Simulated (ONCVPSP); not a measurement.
Pseudopotential generation for curium: ONCV, PBE, scalar-relativistic.

| Quantity | Value |
| --- | --- |
| Element | Cm |
| Generator | ONCVPSP 4.0.1 |
| Type | optimised norm-conserving Vanderbilt (ONCV) |
| Functional | PBE |
| Relativity | scalar-relativistic |
| Frozen core | [Xe] 4f14 5d10 |
| Valence charge | 18 |
| Reference configuration | 5f7 6s2 6p6 6d1 7s1.5 (charge +0.5) |
| Partial waves | 6s+7s: rc 2.60 bohr, ncon 3, nbas 7, qcut 3.6 1/bohr, 2 projectors; 6p: rc 2.45 bohr, ncon 3, nbas 7, qcut 5.8 1/bohr, 2 projectors, debl 1.1 Ha; 6d: rc 4.00 bohr, ncon 5, nbas 10, qcut 3.7 1/bohr, 2 projectors, debl 2 Ha; 5f: rc 1.15 bohr, ncon 5, nbas 10, qcut 8.4 1/bohr, 2 projectors, debl 2.3 Ha |
| Local potential | polynomial inside 0.95 bohr (lpopt 5, dvloc0 1 Ha) |
| Core correction | Teter function, fcfact 1.75, rcfact 1.3 |

All-electron outer shells of the reference configuration (PBE, scalar-relativistic, ld1.x):

```json
{"shell": "5d", "level (eV)": "-124.10", "outermost node (bohr)": "0.40", "outermost maximum (bohr)": "0.73"}
{"shell": "6s", "level (eV)": "-59.12", "outermost node (bohr)": "0.72", "outermost maximum (bohr)": "1.23"}
{"shell": "6p", "level (eV)": "-29.02", "outermost node (bohr)": "0.82", "outermost maximum (bohr)": "1.49"}
{"shell": "5f", "level (eV)": "-9.86", "outermost node (bohr)": "0.40", "outermost maximum (bohr)": "0.91"}
{"shell": "7s", "level (eV)": "-7.12", "outermost node (bohr)": "1.60", "outermost maximum (bohr)": "3.19"}
{"shell": "6d", "level (eV)": "-4.79", "outermost node (bohr)": "0.98", "outermost maximum (bohr)": "2.22"}
```

**Question.** Estimate the cutoffs (Ha) at which the residual kinetic energy of the hardest occupied pseudo-wave falls to 1 and 0.1 mHa per electron.

**Answer.** 304 Ha and 335 Ha.

**Question.** Does the potential have ghost states?

**Answer.** Ghosts flagged at negative energy: s at -308.8 eV, p at -165.8 eV, d at -141.1 eV, f at -2198.6 eV; GHOST(+) flags only above 600 eV. A true bound ghost makes a file unfit for plane-wave use.

**Question.** Which valence shell sets the plane-wave cutoff?

**Answer.** 5f: 304 Ha for 1 mHa per electron, against 9 Ha for 6p.

**Question.** Tests: 5f7 6s2 6p6 6d1 7s2; 5f7 6s2 6p6 6d1 7s1; 5f7 6s2 6p6 6d1 7s0; 5f7 6s2 6p6 6d0 7s2 7p1. Which has the largest error in its energy relative to the reference configuration, and how large is it?

**Answer.** 5f7 6s2 6p6 6d1 7s0, with -17 meV (all-electron minus pseudo) on +17.07 eV.

Cost: the ONCVPSP run behind this took 8 s of wall time on one thread (processor not recorded).
